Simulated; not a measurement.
No II, 101 electrons, occupied as [Rn] 5f14 7s1.

All-electron calculation, scalar-relativistic Kohn-Sham, Slater X-alpha with alpha = 0.82, spin-polarised, spherical densities, finite nucleus; open shells are filled with parallel spins first (spin-orbit coupling, left out, can overturn this in heavy ions); Fermi nuclear charge, rms radius 5.9 fm (estimated from 0.836 A^(1/3) + 0.57 fm). Program: a radial shooting solver on a logarithmic mesh with Libxc functionals.

Energy parts (eV):
part                   energy
total              -997007.80
kinetic            1231840.72
electron-nucleus  -2576612.26
Hartree             366007.78
exchange            -18244.03

Orbitals (lengths in bohr, moments of r in powers of bohr; r(max) is where P^2 peaks; r(90%) holds 90 % of the orbital's charge):
orbital,occ.,eigenvalue (eV),r(max),r(90%),<r^4>
1s up,1,-150126.4,0.006633,0.0218,1.104e-07
1s down,1,-150126.4,0.006633,0.0218,1.104e-07
2s up,1,-29299.62,0.04082,0.0765,0.00001427
2s down,1,-29299.61,0.04082,0.0765,0.00001427
2p up,3,-23346.82,0.03608,0.0769,0.00001465
2p down,3,-23346.81,0.03608,0.0769,0.00001465
3s up,1,-7647.828,0.1165,0.185,0.0005012
3s down,1,-7647.833,0.1165,0.185,0.0005013
3p up,3,-6031.763,0.1219,0.199,0.0006541
3p down,3,-6031.769,0.1219,0.199,0.0006541
3d up,5,-4847.676,0.1002,0.188,0.0005131
3d down,5,-4847.679,0.1002,0.188,0.0005131
4s up,1,-2067.146,0.2580,0.385,0.009604
4s down,1,-2067.146,0.2580,0.385,0.009604
4p up,3,-1540.748,0.2809,0.425,0.01416
4p down,3,-1540.746,0.2809,0.425,0.01416
4d up,5,-1088.896,0.2832,0.449,0.01727
4d down,5,-1088.895,0.2832,0.449,0.01727
4f up,7,-637.6743,0.2410,0.448,0.01700
4f down,7,-637.6763,0.2410,0.448,0.01700
5s up,1,-484.3053,0.5218,0.765,0.1521
5s down,1,-484.3213,0.5218,0.765,0.1521
5p up,3,-313.6891,0.5862,0.878,0.2622
5p down,3,-313.7070,0.5862,0.878,0.2622
5d up,5,-156.9973,0.6514,1.03,0.4986
5d down,5,-157.0116,0.6514,1.03,0.4985
5f up,7,-14.9919,0.7779,1.66,4.068
5f down,7,-14.9317,0.7776,1.64,3.678
6s up,1,-72.6516,1.091,1.71,3.758
6s down,1,-72.6079,1.091,1.71,3.721
6p up,3,-34.1227,1.343,2.26,11.43
6p down,3,-33.8687,1.340,2.23,10.80
7s up,1,-10.7538,2.898,4.80,227.4
7s down,0,-8.7529,2.803,4.79,228.3

The highest occupied level is 7s up at -10.754 eV. For comparison, the ionisation energy in NIST's Atomic Spectra Database is 12.93 eV (theoretical). In exact Kohn-Sham theory the highest level is minus the ionisation energy, but local and semilocal functionals leave it too shallow, through self-interaction and a potential that decays too fast; potentials with the right tail come closer.

The calculation behind this took 0.43 s of wall time on one thread (processor not recorded).
